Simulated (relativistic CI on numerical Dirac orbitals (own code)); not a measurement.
## The 6d ions of charge 5+

Calculated at this level of theory: Dirac-Coulomb-Breit CI, separate exchange-only KLI orbitals for each configuration, QED by a radiative potential, unscaled Slater integrals (own radial code, finite nucleus).

Each species is treated in one configuration, given outside its closed core, with all valence electrons in the open shell. Radial values are for the open shell of highest l, unscaled and averaged over j; ζ includes the Breit term. Labels give the leading LS character, summed over repeated terms.

```csv
Ion,Configuration,Its lowest level,LS weight (%),F² (cm⁻¹),F⁴ (cm⁻¹),ζ (cm⁻¹),⟨r⟩ (bohr),⟨r²⟩ (bohr²)
Sg⁵⁺,6d,2D_3/2,100,,,5863,1.81,3.685
Bh⁵⁺,6d2,3F_2,85,61400,41660,6690,1.756,3.467
Hs⁵⁺,6d3,4F_3/2,71,63260,42950,7570,1.703,3.262
Mt⁵⁺,6d4,J = 0 (mixed),48,65140,44250,8502,1.653,3.073
Ds⁵⁺,6d5,6S_5/2,51,67010,45540,9487,1.606,2.901
Rg⁵⁺,6d6,5D_4,56,68880,46830,10530,1.561,2.743
Cn⁵⁺,6d7,?,?,?,?,?,?,?
```

Q: Fill in the row of Cn⁵⁺.

A: Its lowest level 4F_9/2; LS weight (%) 71; F² (cm⁻¹) 70720; F⁴ (cm⁻¹) 48110; ζ (cm⁻¹) 11620; ⟨r⟩ (bohr) 1.519; ⟨r²⟩ (bohr²) 2.598.

Cost: 7 timed runs behind this needed 0.19 to 0.21 s of wall time each (median 0.2 s), on one thread (processor not recorded).
